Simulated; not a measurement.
Input (CCSD(T)/def2-SVP):

Input:
```yaml
crystal:
  periodic: [false, false, false]
  atoms:
    - {symbol: Lu, position_ang: [0.21004410, -0.00369747, 0.26207633]}
    - {symbol: Cl, position_ang: [1.22691903, 0.36887417, -1.87704844]}
    - {symbol: Cl, position_ang: [-2.10416203, -0.35343178, 0.78249436]}
basis:
  gaussian:
    orbitals: def2-SVP
magnetization: {spin_polarized: true, initial_magnetization: 1}
correlation: {method: ccsd_t, electrons: outside_noble_gas}
```

Output:

```
Functional definition: HF
integrals: 0.27 GiB planned
899 factors; integrals over basis functions are off by at most 7.1e-4 eV
mean field: 0.83 GiB planned
mean field evaluation 1: about -58537.7498 eV, gradient 1.6e1 eV
mean field evaluation 2: about -58537.7800 eV, gradient 1.6e1 eV
mean field evaluation 4: about -58539.9191 eV, gradient 5.8e0 eV
mean field evaluation 8: about -58540.0163 eV, gradient 1.4e-1 eV
mean field evaluation 16: about -58540.0178 eV, gradient 2.5e-6 eV
mean field evaluation 32: about -58539.9791 eV, gradient 4.0e-1 eV
mean field evaluation 64: about -58538.3541 eV, gradient 4.2e-1 eV
mean field evaluation 96: about -58538.3265 eV, gradient 7.1e-1 eV
mean field evaluation 128: about -58537.3398 eV, gradient 5.5e-4 eV
mean field evaluation 160: about -58537.6239 eV, gradient 9.3e0 eV
mean field evaluation 192: about -58537.3398 eV, gradient 5.2e-4 eV
mean field -58540.01779779 eV, -2151.3059742195 hartree, gradient 2.5e-6 eV, S^2 0.751603; 7 other end points of the search recorded, 0 dependent functions left out
determinant -58540.01779779 eV, -2151.3059742195 hartree, with singles and doubles -58548.80323822 eV, -2151.6288332003 hartree
determinant -58538.36604484 eV, -2151.2452734182 hartree, with singles and doubles -58547.08874309 eV, -2151.5658266666 hartree
determinant -58538.35309539 eV, -2151.2447975347 hartree, with singles and doubles -58547.08090596 eV, -2151.5655386572 hartree
determinant -58537.33976521 eV, -2151.2075583375 hartree, with singles and doubles -58546.15698634 eV, -2151.5315852375 hartree
30 core orbitals not correlated, not the lowest: weight in the atoms' cores, before any rotation towards them, 0.990 or more for the frozen orbitals, at most 0.013 for the correlated occupied ones
reference -58540.01779779 eV, -2151.3059742195 hartree; 9, 8 occupied and 78, 79 virtual orbitals, 899 factors
second order -8.14263766 eV of doubles, -0.00000000 eV of singles
coupled cluster: 0.54 GiB planned
cycle   1  -8.78140905 eV  change   -1.7e-1 eV  update   2.3e-2
cycle   2  -8.80201877 eV  change   -2.1e-2 eV  update   7.5e-3
cycle   3  -8.80495278 eV  change   -2.9e-3 eV  update   4.5e-3
cycle   4  -8.80692599 eV  change   -2.0e-3 eV  update   1.7e-3
cycle   5  -8.80696175 eV  change   -3.6e-5 eV  update   9.2e-4
cycle   6  -8.80702895 eV  change   -6.7e-5 eV  update   5.6e-4
cycle   7  -8.80699597 eV  change    3.3e-5 eV  update   2.6e-4
cycle   8  -8.80698125 eV  change    1.5e-5 eV  update   9.5e-5
cycle   9  -8.80699267 eV  change   -1.1e-5 eV  update   3.1e-5
cycle  10  -8.80699448 eV  change   -1.8e-6 eV  update   1.1e-5
perturbative correction -0.19941165 eV, -0.0073282429 hartree
Total energy: -58549.02420392 eV, -2151.6369535400 hartree
```

The spin state was set by rule; other spins were not relaxed.
